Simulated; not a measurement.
Species: Hs+. Configuration: [Rn] 5f14 6d5 7s2 (the NIST ground configuration).

All-electron calculation, Dirac Kohn-Sham, PBEsol, spin-unpolarised, spherical densities, finite nucleus; open shells fill j = l - 1/2 first; Fermi nuclear charge, rms radius 5.97 fm (estimated from 0.836 A^(1/3) + 0.57 fm). Program: a radial shooting solver on a logarithmic mesh with Libxc functionals.

Energy parts (eV):
| part | energy |
|---|---|
| total | -1166043.46 |
| kinetic | 1600613.97 |
| electron-nucleus | -3169564.25 |
| Hartree | 420394.59 |
| exchange-correlation | -17487.78 |

Orbitals (lengths in bohr, moments of r in powers of bohr; r(max) is where P^2 peaks):
orbital  occ.  eigenvalue (eV)      <r^2>    r(max)  small-component weight
1s1/2       2        -173429.1  0.0001602  0.005813                1.87e-01
2s1/2       2        -34621.00   0.002290   0.03716                4.58e-02
2p1/2       2        -33675.22   0.001498   0.02482                4.64e-02
2p3/2       4        -24847.91   0.002647   0.03612                3.59e-02
3s1/2       2        -9179.258    0.01504    0.1064                1.61e-02
3p1/2       2        -8721.503    0.01320   0.09711                1.61e-02
3p3/2       4        -6605.493    0.01917    0.1191                1.30e-02
3d3/2       4        -5885.996    0.01409   0.09031                1.29e-02
3d5/2       6        -5507.791    0.01562   0.09580                1.22e-02
4s1/2       2        -2566.358    0.06785    0.2356                6.19e-03
4p1/2       2        -2345.373    0.06610    0.2300                6.11e-03
4p3/2       4        -1751.551    0.09059    0.2706                4.91e-03
4d3/2       4        -1405.771    0.08661    0.2567                4.68e-03
4d5/2       6        -1306.187    0.09373    0.2674                4.43e-03
4f5/2       6        -851.1919    0.08152    0.2198                4.08e-03
4f7/2       8        -822.3574    0.08468    0.2244                3.97e-03
5s1/2       2        -642.2522     0.2668    0.4720                2.28e-03
5p1/2       2        -545.7483     0.2789    0.4777                2.18e-03
5p3/2       4        -380.8579     0.3809    0.5557                1.70e-03
5d3/2       4        -240.0042     0.4396    0.5785                1.46e-03
5d5/2       6        -216.2126     0.4779    0.6014                1.36e-03
5f5/2       6         -53.8638     0.7405    0.6647                9.12e-04
5f7/2       8         -49.3726     0.7809    0.6784                8.72e-04
6s1/2       2        -112.9239      1.180    0.9562                6.23e-04
6p1/2       2         -80.4682      1.387     1.013                5.31e-04
6p3/2       4         -49.9295      2.082     1.217                3.56e-04
6d3/2       4         -15.0371      4.167     1.528                1.79e-04
6d5/2       1         -12.9396      4.832     1.627                1.53e-04
7s1/2       2         -15.4821      7.684     2.295                9.29e-05
7p1/2       0          -9.2818      11.51     2.717                6.03e-05
7p3/2       0          -6.5158      18.01     3.400                3.85e-05

The highest occupied level is 6d5/2 at -12.940 eV. For comparison, the ionisation energy in NIST's Atomic Spectra Database is 18.2 eV (semi-empirical). In exact Kohn-Sham theory the highest level is minus the ionisation energy, but local and semilocal functionals leave it too shallow, through self-interaction and a potential that decays too fast; potentials with the right tail come closer. The electron density at the nucleus is 2.456e+07 e/bohr^3. Summed over all electrons, <r^2> = 71.27 bohr^2, which gives a Langevin (diamagnetic) susceptibility term of -56.4 x 10^-6 cm^3/mol.

Beside tabulated values, note that spin-unpolarised runs miss the spin-polarisation part of the exchange energy of open shells.

Run time: the calculation behind this took 0.22 s on one thread (processor not recorded).
